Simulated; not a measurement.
The promethium ion Pm4+, configuration [Xe] 4f3. Calculated with a radial shooting solver on a logarithmic mesh with Libxc functionals: Dirac Kohn-Sham, LDA (Slater exchange, Perdew-Wang correlation), spin-unpolarised, spherical densities, finite nucleus; open shells fill j = l - 1/2 first; Fermi nuclear charge, rms radius 4.962 fm.

Normalised radial functions P(r) = r R(r) (large component), r in bohr:

```
   r/bohr * 5p3/2 (the largest magnitude, 0.911, reaches the edge; | marks zero)
 0.002966                             *
 0.003956                             *
 0.005276                             *
 0.006981                             |*
  0.00931                             |*
  0.01232                             | *
  0.01643                             | *
  0.02191                             |   *
    0.029                             |    *
  0.03867                             |     *
  0.05117                             |      *
  0.06825                             |     *
  0.09102                             | *
   0.1204                          *  |
   0.1606                    *        |
   0.2142                    *        |
   0.2835                           * |
   0.3781                             |        *
   0.5003                             |              *
   0.6672                             |      *
   0.8899                  *          |
    1.177    *                        |
     1.57  *                          |
    2.095           *                 |
    2.771                     *       |
    3.696                           * |
    4.891                             *
    6.523                             *
```

5p3/2: eigenvalue -62.664 eV, 3 radial nodes at r = 0.102, 0.301, 0.755 bohr, <r> = 1.57 bohr, 90 % of the charge inside 2.26 bohr.

The calculation behind this needed 0.14 s on one thread of Arm Neoverse V2. The host was shared, so the time is rough.
